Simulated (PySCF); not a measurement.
One molecule, a ladder of functionals, a line

Molecule: `C=CC[SiH2]S`, C₃H₈SSi.

Cartesian coordinates in Å; atom numbers follow the order of the lines, from 1:
```xyz
13

C    -1.153    1.530    0.569
C    -1.174    0.306    0.031
C    -0.420   -0.875    0.543
Si    1.194   -1.114   -0.422
S     2.460    0.595   -0.147
H    -0.597    1.742    1.489
H    -1.704    2.358    0.117
H    -1.745    0.150   -0.893
H    -1.010   -1.802    0.441
H    -0.153   -0.757    1.605
H     1.970   -2.279    0.095
H     0.870   -1.343   -1.864
H     1.468    1.465   -0.450
```

GIAO shieldings (ppm, equivalent atoms averaged) in PySCF 2.14.0 with density-fitted response routines on the PBE0-D3(BJ)/def2-SVP geometry, basis pcSseg-1, gas phase, non-relativistic:

| functional | exact exchange (%) | σ(C3) | σ(Si4) |
| --- | --- | --- | --- |
| BLYP | 0 | 146.9 | 352.9 |
| BP86 | 0 | 152.0 | 362.4 |
| PBE | 0 | 152.3 | 364.1 |
| B3LYP | 20 | 152.9 | 365.8 |
| PBE0 | 25 | 159.2 | 379.7 |
| mPW1PW91 | 25 | 158.5 | 377.7 |
| HF | 100 | 171.5 | 420.1 |

Problem. Fit each shielding as a line in the percentage of exact exchange.

Solution. σ(C3) = 151.0 + 0.21 x (rms 2.4 ppm); σ(Si4) = 359.9 + 0.61 x (rms 4.5 ppm). The functionals also differ in their semilocal parts, which the line can't hold; Hartree–Fock has no correlation at all.

Problem. What does the line predict for BHandHLYP (50 %), and what does the run give?

Solution. σ(C3): 161.5 predicted, 160.3 computed; σ(Si4): 390.4 predicted, 385.4 computed ppm.

Cost: 8 timed runs behind this (inputs of 13 atoms) took 5.2 to 16 s of wall time each (median 10 s), on one thread of Arm Neoverse V1. Among them: HF/pcSseg-1 NMR shielding, 5.2 s; PBE0/pcSseg-1 NMR shielding, 9.6 s; BHandHLYP/pcSseg-1 NMR shielding, 10 s; B3LYP/pcSseg-1 NMR shielding, 10 s; BP86/pcSseg-1 NMR shielding, 16 s; BLYP/pcSseg-1 NMR shielding, 16 s. This isn't a like-for-like benchmark. The hosts were shared with other jobs, which can slow a run.
